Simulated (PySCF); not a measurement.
Isomers of C7H13Cl, from PBE0-D3(BJ)/def2-SVP geometry optimisation, gas phase (PySCF). One conformer each, no zero-point energy, no frequencies.

Question: Which isomer lies lower at this level?
A. `[CH3:1]/[CH:2]=[C:3](\[CH3:4])[C@H:5]([CH3:6])[CH2:7][Cl:8]` with C2–C3–C5–C6 -120°, C3–C5–C7–Cl8 -171°: A = 3225, B = 748.4, C = 708.8 MHz, dipole 2.19 D
B. `[CH3:1][C@@H:2]1[CH2:3][CH2:4][CH2:5][CH2:6][C@@H:7]1[Cl:8]` with C1–C2–C3–C4 178°, C2–C3–C4–C5 55°, C3–C4–C5–C6 -54°, C4–C5–C6–C7 54°: A = 2024, B = 1665, C = 1168 MHz, dipole 1.90 D

Answer: B. That is `C1[C@H](Cl)[C@H](C)CCC1`, 27.7 kcal/mol below the other.

```tsv
SMILES	mapped SMILES	E (Eh)	relative (kcal/mol)	relative (kJ/mol)	dipole (D)
C[C@@H]1CCCC[C@@H]1Cl	[CH3:1][C@@H:2]1[CH2:3][CH2:4][CH2:5][CH2:6][C@@H:7]1[Cl:8]	-733.99421	0.0	0.0	1.90
C/C=C(\C)[C@H](C)CCl	[CH3:1]/[CH:2]=[C:3](\[CH3:4])[C@H:5]([CH3:6])[CH2:7][Cl:8]	-733.95015	27.7	115.7	2.19
```

As drawn, the higher has a C=C bond outside aromatic rings, which the lower lacks.

Timing: of two timed runs behind this (PBE0-D3(BJ)/def2-SVP geometry optimisation; inputs of 21 atoms), the shorter needed 89 s of wall time and the longer 6 min, on one thread (processor not recorded).
